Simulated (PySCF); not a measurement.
# Computed data sheet: cis-PdH2(SMe2)2, `[H][Pd]([H])(<-[S](C)C)<-[S](C)C`

Compound: cis-PdH2(SMe2)2, C4H14PdS2 (singlet state).
Cartesian coordinates in Å at the PBE0-D3(BJ)/def2-SVP level; atoms count from 1:
```xyz
21
C4H14PdS2 angstrom
Pd     0.960    0.966   -0.040
H      2.456    1.248    0.262
H      1.218    2.450   -0.409
S     -1.390    0.888   -0.661
C     -1.924    2.576   -1.002
C     -2.277    0.571    0.880
H     -1.656    3.237   -0.167
H     -3.007    2.603   -1.196
H     -1.378    2.900   -1.897
H     -2.001    1.310    1.645
H     -3.363    0.580    0.709
H     -1.969   -0.426    1.225
S      0.925   -1.356    0.681
C      2.627   -1.873    0.966
C      0.541   -2.312   -0.802
H      3.249   -1.641    0.092
H      2.666   -2.947    1.204
H      2.990   -1.290    1.822
H      1.244   -2.072   -1.612
H      0.561   -3.390   -0.582
H     -0.472   -2.022   -1.116
```

PBE0-D3(BJ)/def2-SVP geometry optimisation, gas phase, def2 core potentials past Kr (PySCF):

```
Point group                  : C2
Rotational constants A, B, C : 1.710, 0.722, 0.584 GHz
```

From CAM-B3LYP/def2-SVPD ground state and vertical TDDFT (core frozen in the response) (PySCF):

```
Dipole moment                                          : 4.51 D
HOMO energy                                            : -7.01 eV
LUMO energy                                            : 0.73 eV
HOMO–LUMO gap                                          : 7.74 eV
Lowest singlet excitation                              : 4.21 eV (294 nm, f = 0.019)
Strongest line among the 10 lowest singlet transitions : S4 at 5.00 eV (248 nm, f = 0.092)
Lowest triplet excitation (Tamm–Dancoff)               : 3.62 eV
Static isotropic polarisability                        : 134.1 au
```

**KT2/pcSseg-1 (def2-TZVP on Pd) ground state and GIAO shieldings (PySCF)**

```
13C chemical shifts (computed TMS as zero) by class : 29.5 (C5/C6/C14/C15) ppm
1H chemical shifts (computed TMS as zero) by class  : 2.22 (H7/H8/H9/H10/H11/H12/H16/H17/H18/H19/H20/H21), -3.32 (H2/H3) ppm
```

Monoisotopic mass from the formula: 231.9572 u.

The polarisability is 19.87 Å³ as a volume (1 au = 0.148185 Å³). Point group C2 permits a dipole; with 4.51 D the species has a pure rotational spectrum. No computed singlet falls in the visible range (750 to 380 nm, 1.65 to 3.26 eV); S1 lies 0.95 eV above its blue end. In atomic units the dipole is 1.77 e·bohr (1 au = 2.5417 D). With B = h/(8π²I), that is 505.379 GHz u Å² over I, the principal moments of inertia are 295.6, 699.9 and 865.2 u Å² (most abundant isotopes). The largest Löwdin shares of the HOMO are 0.74 on Pd1, 0.08 on H3 and 0.08 on H2.

Geometry: PBE0-D3(BJ)/def2-SVP; no solvent or vibrations. Atoms past krypton carry effective core potentials; spin–orbit coupling is left out. Atoms bound to Pd lack the heavy atom's spin–orbit term in their shielding, so their NMR values are less reliable. NMR classes are plain means over equivalent atoms (diastereotopic ones count apart unless rotation or inversion swaps them), as if these changed places fast; in this geometry the members of some classes differ.

Wall-clock times with 21 atoms in the input: KT2/pcSseg-1 Pd:def2-TZVP NMR shielding, 1.7 min; TDDFT CAM-B3LYP/def2-SVPD, 4.2 min; PBE0-D3(BJ)/def2-SVP geometry optimisation, 7.2 min. They ran on one thread (processor not recorded). This isn't a like-for-like benchmark.
